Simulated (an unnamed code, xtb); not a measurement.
Ranking isomers of C6H6BN

9 gas-phase structures of C6H6BN, from a drawn sample of its isomers (lower ones may exist). Each was relaxed with GFN2-xTB:

A. `C#CC1=CC(N)=CB1`, a singlet
B. `C#CC1=CB(N)C=C1`, a singlet
C. `C#CC1=CC=C(N)B1`, a singlet
D. `C#CB1C=CC=C1N`, a singlet
E. `C#CC1=C(N)BC=C1`, a singlet
F. `C#CC1=C(N)C=CB1`, a singlet
G. `C#CC1=CBC=C1N`, a singlet
H. `C#CC1=CBC(N)=C1`, a singlet
I. `C#CC1=CC=CB1N`, a singlet

Problem. Make a reasoned guess at their ranking by r2SCAN-D4/def2-SVP single-point energy.

Solution. Calculated order at r2SCAN-D4/def2-SVP: I (0.0), B (12.5), D (121.4), F (131.4), G (135.3), A (137.7), E (163.4), C (176.8), H (177.1) kJ/mol. Less than 1 kcal/mol parts F and G; G and A; C and H, so the order within those pairs means little.

Energies above the lowest of each column, in kJ/mol; the last columns are at B3LYP/def2-SVP geometries and were run for some of them only (a dash: not run or not comparable):

```csv
structure,GFN2-xTB,HF/STO-3G,r2SCAN-D4/def2-SVP,B3LYP/def2-SVP,CCSD(T)/def2-SVP + ΔMP2/def2-TZVPP
I,0.0,0.0,0.0,0.0,0.0
B,6.1,4.0,12.5,11.1,7.5
D,106.9,149.4,121.4,–,–
F,68.8,155.5,131.4,–,–
G,66.3,168.1,135.3,–,–
A,65.4,171.8,137.7,–,–
E,88.0,190.7,163.4,–,–
C,91.8,195.8,176.8,–,–
H,88.0,204.4,177.1,–,–
```

Every level run on I puts it lowest or level with the lowest. Some further structures that were screened fall inside this span and aren't listed. Flexible structures stand in one conformer each, not always the lowest. Frequencies (GFN2-xTB) were run for B, I alone. ΔMP2 is the change of the MP2 energy from the smaller to the larger basis.

Over these structures GFN2-xTB departs from r2SCAN-D4/def2-SVP by 30.5 kJ/mol on average once a common shift is removed. The r2SCAN-D4/def2-SVP energy: about 3 s on a shared host (unnamed code).

Hardware for the timed runs behind this: 2 threads of Intel Xeon Platinum 8259CL (Skylake/Cascade Lake). The machines were shared with other jobs. The unnamed code was a development build.
